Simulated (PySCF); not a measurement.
The PySCF input:
```python
from pyscf import gto, scf, dft

mol = gto.M(
    atom='''
C     0.27236014   -1.00195734    0.56516932
C     1.19099687   -0.19044326   -0.01759859
N     0.51940717    0.85249222   -0.56329251
C    -0.75970702    0.68408123   -0.32290162
N    -0.96357796   -0.45087572    0.37351811
H     2.25307636   -0.28200407   -0.07977545
H    -1.53106846    1.35703366   -0.63791490
H    -1.83471236   -0.83642890    0.69809648
''',
    basis='sto-3g',
    spin=1,
    verbose=4,
)

mf = dft.UKS(mol)
mf.xc = 'wb97x'
mf = mf.density_fit(auxbasis='def2-universal-jkfit')
mf.kernel()
```

Task: Give the Mulliken (on the basis functions themselves) charges in atom order at the level DF-WB97X/STO-3G (PySCF).

Result: C1 0.08, C2 -0.07, N3 -0.25, C4 0.07, N5 -0.29, H6 0.09, H7 0.10, H8 0.25

Task: What number of basis functions does DF-WB97X/STO-3G give?

Result: 28

Task: What HOMO energy does DF-WB97X/STO-3G give?

Result: -7.09 eV

Task: What total energy does DF-WB97X/STO-3G give?

Result: -222.601515 Ha

These values belong to the state on which the SCF converged, which isn't shown to be the lowest.
